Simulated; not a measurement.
Polarisabilities and homonuclear dispersion coefficients (atomic units). Calculated with a radial shooting solver on a logarithmic mesh with Libxc functionals: scalar-relativistic Kohn-Sham, LB94 model potential, spin-polarised, spherical densities, finite nucleus; open shells are filled with parallel spins first (spin-orbit coupling, left out, can overturn this in heavy ions); Fermi nuclear charge, rms radius of each element as measured or else 0.836 A^(1/3) + 0.57 fm. Response by self-consistent Sternheimer equations with the Hartree and adiabatic LDA kernel, the relativistic mass of each level held fixed and spin-orbit coupling left out. For heavy and open-shell atoms this level of theory can miss by tens of per cent. "Uncoupled" leaves out the induced potential. Quadrupole and octupole values are given only where no p, d or f shell is open.

Nb+: configuration [Kr] 4d4; alpha1 (bohr^3) 23.16; alpha1, uncoupled 32.88; C6 148.1
Bi2+: configuration [Hg] 6p1; alpha1 (bohr^3) 14.11; alpha1, uncoupled 24.24; C6 102.0
Tb3+: configuration [Xe] 4f8; alpha1 (bohr^3) 5.435; alpha1, uncoupled 10.16; C6 29.91
Pd: configuration [Kr] 4d10; alpha1 (bohr^3) 20.94; alpha1, uncoupled 35.01; alpha2 (bohr^5) 275.9; alpha3 (bohr^7) 2060; C6 149.0; C8 5046; recommended alpha1 26.14 +/- 0.1
Fe3+: configuration [Ar] 3d5; alpha1 (bohr^3) 1.865; alpha1, uncoupled 2.323; C6 4.615
Es: configuration [Rn] 5f11 7s2; alpha1 (bohr^3) 83.33; alpha1, uncoupled 147.8; C6 1052; recommended alpha1 118 +/- 20
Ta2+: configuration [Xe] 4f14 5d3; alpha1 (bohr^3) 12.83; alpha1, uncoupled 18.34; C6 73.02

Recommended values: Schwerdtfeger and Nagle, table of static dipole polarisabilities (2023 update), measured or computed.

Run times: 7 timed runs behind this needed 0.56 to 3.8 s of wall time each (median 1.6 s), on one thread (processor not recorded).
